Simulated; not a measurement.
A set of 12 reactions (ligand exchange), with CCSD(T)/CBS values in kJ/mol:

```json
{"reaction": "`C=C(N)[O][GeH3]` + `OC(O)O` → `OC(O)[O][GeH3]` + `C=C(N)O`", "ΔE": "-3.9"}
{"reaction": "`CCC[BH][AlH2]` + `O[SiH3]` → `[AlH2][BH]O[SiH3]` + `CCC`", "ΔE": "-128.8"}
{"reaction": "`[SiH3]S[SiH2]Cl` + `N[SiH2][SiH3]` → `[SiH3][SiH2]N[SiH2]Cl` + `[SiH3]S`", "ΔE": "-5.7"}
{"reaction": "`F[SiH](Cl)Cl` + `O[SiH2]O` → `O[SiH2]O[SiH](Cl)Cl` + H–F", "ΔE": "12.4"}
{"reaction": "`[SiH3][NH][SnH3]` + `[AlH2][O]CS` → `[AlH2][O]CS[SiH3]` + `[NH2][SnH3]`", "ΔE": "1.9"}
{"reaction": "`CO[SiH2]N[SiH2]F` + `O[SiH](O)F` → `CO[SiH2]O[SiH](O)F` + `N[SiH2]F`", "ΔE": "-61.6"}
{"reaction": "`NC([SiH3])[AsH2]` + NH₃ → `N[AsH2]` + `NC[SiH3]`", "ΔE": "21.7"}
{"reaction": "`F[SiH2]N([SiH3])[SiH3]` + `N[AsH2]` → `N[AsH][SiH3]` + `F[SiH2]N[SiH3]`", "ΔE": "28.5"}
{"reaction": "`[SiH3]CC(Cl)Cl` + `O[Si]1(Cl)CO1` → `[SiH3]O[Si]1(Cl)CO1` + `CC(Cl)Cl`", "ΔE": "-112.8"}
{"reaction": "`B[SiH]1CO1` + HCl → `Cl[SiH]1CO1` + BH₃", "ΔE": "-111.8"}
{"reaction": "`CO[SiH2]N[SiH2]F` + `BN` → `BN[SiH2]OC` + `N[SiH2]F`", "ΔE": "17.1"}
{"reaction": "`OCCC[SiH3]` + `[NH2][Al]([OH])[SH]` → `[NH2][Al]([SH])[O][SiH3]` + `CCCO`", "ΔE": "-121.5"}
```

Computed with an electronic-structure code on PBE0-D4/def2-TZVP structures; ΔE is electronic, products minus reactants. CCSD(T)/CBS is the MP2 limit (def2-TZVPP, def2-QZVPP) plus CCSD(T) − MP2 in def2-TZVPP, frozen cores. This one scheme is used for every species. Functionals use def2-TZVPP. B3LYP here is the variant with VWN-RPA as its local correlation; programs differ in this. def2 core potentials past Kr. For As, Ge, Sn outer-core shells are correlated without core-valence functions, which leaves a few kJ/mol of doubt a bond. Scalar relativity is left out up to krypton. One conformer a species, not always the lowest. Close contacts that the SMILES don't draw, and that count in the energies: S···Al 2.54 Å in `[AlH2][O]CS`; S···Al 2.50 Å in `[AlH2][O]CS[SiH3]`.

Task: Give the mean, mean absolute and largest difference (level minus CCSD(T)/CBS, kJ/mol) for: PBE-D4, r2SCAN-D4, PBE0-D4, B3LYP-D4, ωB97X-V, ωB97M-V, PBE, r2SCAN, B3LYP, HF/def2-TZVPP, SCS-MP2/def2-TZVPP, HF/def2-QZVPP, HF/CBS(def2), CCSD/CBS(def2). (Estimate.)

Result: Computed: 
| level | mean | mean absolute | largest |
| --- | --- | --- | --- |
| PBE-D4 | 4.1 | 9.3 | 22.8 |
| r2SCAN-D4 | 0.5 | 3.8 | 8.1 |
| PBE0-D4 | 1.8 | 5.7 | 11.3 |
| B3LYP-D4 | -1.8 | 2.9 | -7.3 |
| ωB97X-V | -0.8 | 2.2 | -10.6 |
| ωB97M-V | -0.2 | 2.4 | -7.4 |
| PBE | 3.5 | 10.3 | 23.3 |
| r2SCAN | 0.4 | 4.2 | 10.9 |
| B3LYP | -2.7 | 6.9 | -18.7 |
| HF/def2-TZVPP | -9.4 | 14.8 | -29.6 |
| SCS-MP2/def2-TZVPP | -1.9 | 4.4 | -10.2 |
| HF/def2-QZVPP | -9.8 | 15.8 | -31.7 |
| HF/CBS(def2) | -9.9 | 15.9 | -32.0 |
| CCSD/CBS(def2) | -1.2 | 2.1 | -4.3 |

The largest T1 diagnostic in the set is 0.018, for `B[SiH]1CO1` (customary mark 0.02).

CCSD(T)/CBS is a level of theory with its own doubt, and the functionals carry their triple-zeta basis error, so these figures describe this set and don't rank the functionals.

Wall-clock times of runs on species here (2 to 15 atoms): PBE-D4/def2-TZVPP single point (45 runs), 0.2 to 10 s each on 2 to 4 threads, plus one NVIDIA H100 GPU for 3 of the runs; B3LYP-D4/def2-TZVPP single point (45 runs), 0.25 to 12 s each on 2 to 4 threads, plus one NVIDIA H100 GPU for 3 of the runs; B97M-V/def2-TZVPP single point (33 runs), 0.45 to 15 s each on 2 to 4 threads; wB97M-V/def2-TZVPP single point (45 runs), 0.55 to 21 s each on 2 to 4 threads, plus one NVIDIA H100 GPU for 3 of the runs; PBE0-D4/def2-TZVP relaxation (45 runs), 0.65 s to 2.8 min each on 2 to 4 threads, plus one NVIDIA H100 GPU for 4 of the runs; PBE0-D4/def2-TZVP vibrational analysis (32 runs), 1.2 s to 6.3 min each on 2 to 4 threads, plus one NVIDIA H100 GPU for one of the runs. They ran on various AMD EPYC, Arm Neoverse and Intel Xeon processors (where recorded). Some hosts and some GPUs were shared with other jobs. The program was a development build.
